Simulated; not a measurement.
# Reading a saddle point

A first-order saddle point of CH₄Cl₃F₃Si₂, singlet, PBE0-D4/def2-TZVP, with one imaginary mode of 771i cm⁻¹:

Si1  (-0.754, 0.435, -1.277)
H2  (-0.283, -0.975, -0.373)
Cl3  (0.300, -0.350, -2.841)
Cl4  (-2.685, -0.187, -1.030)
Cl5  (-1.026, 2.394, -1.899)
Si6  (0.613, -1.010, 1.097)
C7  (0.314, 0.921, 0.437)
F8  (1.431, -0.568, 2.393)
F9  (1.691, -1.900, 0.355)
F10  (-0.602, -1.779, 1.756)
H11  (-0.671, 0.612, 0.799)
H12  (1.062, 0.519, -0.253)
H13  (0.609, 1.888, 0.836)
(Å)

Computed with an electronic-structure code (basis: def2-TZVPP and def2-QZVPP); correlated methods freeze the cores. Extrapolation: Hartree–Fock as exp(−7.88 √X), correlation as X^−2.97.

Question: Which contacts change along the imaginary mode, and what lies on either side? (A judgement: the text doesn't fix the answer.)

Answer: The calculation gives: The step is CH₃F₃Si ([CH3][Si]([F])([F])[F]) + SiHCl₃ ([Cl][SiH]([Cl])[Cl]) → CH₃Cl₃Si ([CH3][Si]([Cl])([Cl])[Cl]) + SiHF₃ ([F][SiH]([F])[F]), with the molecules in contact on both sides. Shortening one way: Si1–C7, H2–Si6; lengthening the same way: Si1–H2, Si6–C7.
```
  pair  one side (Å)  saddle (Å)  other side (Å)
Si1–C7          5.08        2.08            1.84
H2–Si6          3.64        1.72            1.46
Si1–H2          1.47        1.74            4.04
Si6–C7          1.83        2.06            4.73
```

Question: Which side is lower, and how far does the saddle lie above each? (An estimate is asked for; the value comes from the calculation.)

Answer: By the calculation: The side with Si1–C7, H2–Si6 short is lower by 0.028 eV; the saddle lies 3.674 eV above it and 3.647 eV above the other (CCSD(T) at an estimated basis limit (MP2 extrapolated from triple and quadruple zeta, plus CCSD(T) − MP2 in triple zeta); electronic energies).

The T1 diagnostic stays at or below 0.012.

Ligand swaps between two centres remove the fluorinated layer in thermal atomic layer etching, and scramble precursors in the gas phase.

Labels in which every atom is bracketed show which atoms are joined, not bond orders.

For scale, one of the runs: CCSD(T)/def2-TZVPP, 390 basis functions, launched by `dft run in.yaml --threads 2 --pin off --events-out ev --progress --plain --max-ram 32768MiB --backend cuda --devices 0, --max-vram 18GiB`. Hardware: 2 CPU threads of an AMD EPYC 7R13 and a share of one NVIDIA H100, shared host. Wall time 26 s; peak host memory 0.95 GiB.
